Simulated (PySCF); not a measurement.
Values are calculated unless marked as measured or tabulated.
**CH8ClGeOSi2**

The system: CH8ClGeOSi2, a small molecule (built as: Si site whose three back bonds go to CH2SiH3, OGeH3, Cl); neutral, doublet. The structure, one conformer, was relaxed in the gas phase by PBE0-D3(BJ)/def2-SVP. No frequency run checks that it is a minimum.

SMILES: [SiH3]C[Si](Cl)[O][GeH3]

Coordinates in Å:
```
Si1    -0.129   -0.096    1.480
C2      1.469    0.766    1.004
Si3     1.558    1.118   -0.852
O4     -0.525   -1.147    0.269
Ge5    -2.058   -1.758   -0.433
Cl6    -1.640    1.357    1.587
H7      2.331    0.145    1.297
H8      1.529    1.707    1.575
H9      1.783   -0.147   -1.610
H10     0.289    1.754   -1.316
H11     2.692    2.052   -1.140
H12    -1.679   -3.073   -1.125
H13    -3.063   -1.986    0.708
H14    -2.565   -0.707   -1.431
```

EPR values by unrestricted B3LYP, IGLO-III on C Cl O Si, def2-TZVP-core on Ge, pcH-1 on H (-core: s and p functions uncontracted, three tight s functions added).

**Question.** Predict g and the largest hyperfine couplings. Where does the spin sit?

**Answer.** g = 2.0012, 2.0023, 2.0052. The spin sits on Si1 (77 %, bonded to 1 C + 1 Cl + 1 O) by Mulliken populations.
| atom | isotope | isotropic (MHz) | dipolar, principal values (MHz) |
| --- | --- | --- | --- |
| Si1 | 29Si | -835.2 | -124.9, 61.8, 63.0 |
| C2 | 13C | 77.1 | -10.6, -10.0, 20.6 |
| Cl6 | 35Cl | 30.4 | -18.2, -17.8, 35.9 |
| O4 | 17O | -38.7 | -27.1, 13.0, 14.1 |
| Si3 | 29Si | -17.0 | -7.4, 3.5, 3.9 |
| H11 | 1H | 14.4 | -1.3, -0.4, 1.7 |

**Question.** How do the isotropic couplings move with BHandHLYP?

**Answer.** Si1 -835.2 to -873.7 MHz, C2 77.1 to 77.3 MHz, Cl6 30.4 to 33.2 MHz, O4 -38.7 to -42.1 MHz.

Hyperfine couplings lack scalar relativity, which matters from Cu on.

The 2 runs behind this took 4.7 min in all, one thread each of AMD EPYC 9R45 96-Core on a shared host, launched as `OMP_NUM_THREADS=1 python cluster_run.py task.json out`.
